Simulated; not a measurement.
Input (PBE0/def2-TZVPD):

Input:
```yaml
crystal:
  periodic: [false, false, false]
  atoms:
    - {symbol: Te, position_ang: [-0.00016315, -0.22127057, 0.12767449]}
    - {symbol: F, position_ang: [-1.91165551, -0.25385779, -0.29829245]}
    - {symbol: F, position_ang: [0.00103462, 1.40321533, -0.80966397]}
    - {symbol: F, position_ang: [1.91156352, 0.12909464, 0.37028156]}
basis:
  gaussian:
    orbitals: def2-TZVPD
hamiltonian:
  xc: {name: PBE0}
total_charge: -1
```

End of the output:

```
integrals: 0.09 GiB planned
1068 factors; their error is unknown
mean field: 0.81 GiB planned
mean field evaluation 1: about -15441.8625 eV, gradient 2.4e1 eV
mean field evaluation 2: about -15441.6440 eV, gradient 2.9e1 eV
mean field evaluation 4: about -15442.8152 eV, gradient 1.4e0 eV
mean field evaluation 8: about -15442.8196 eV, gradient 4.8e-2 eV
mean field evaluation 16: about -15442.9974 eV, gradient 4.3e-5 eV
mean field -15442.99739205 eV, -567.5196865183 hartree, gradient 2.1e-5 eV, S^2 0.000000; 0 other end points of the search recorded, 0 dependent functions left out
reference -15442.99744214 eV, -567.5196883591 hartree; 26, 26 occupied and 153, 153 virtual orbitals, 1068 factors
Total energy: -15442.99744214 eV, -567.5196883591 hartree
```
